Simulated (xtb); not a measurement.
Here is a job for xtb.
```
$ xtb mol.xyz --gfn 2 --uhf 1 --alpb water --json

# file mol.xyz
9

O      1.45927738     0.02778941    -0.23541557
C      0.46019833    -0.76855530     0.28492176
C     -0.92705042    -0.32816036    -0.01705619
O     -1.09126029     1.06468619     0.06151465
H      2.31800873    -0.36208939    -0.05234673
H      0.67141655    -1.81197916     0.45025745
H     -1.22840847    -0.67006263    -1.03296522
H     -1.62308817    -0.78008687     0.69653920
H     -0.28095298     1.46470716    -0.27747091
```

Problem. What does this run give for the dipole moment, total energy, partial charges in atom order?

Solution. 
```
Property                                                                                                   Value
-----------------------------  ---------------------------------------------------------------------------------
dipole moment                                                                                             3.73 D
total energy                                                                                         -14.8788 Eh
partial charges in atom order  O1 -0.44, C2 0.01, C3 0.08, O4 -0.51, H5 0.39, H6 0.02, H7 0.04, H8 0.05, H9 0.36
```
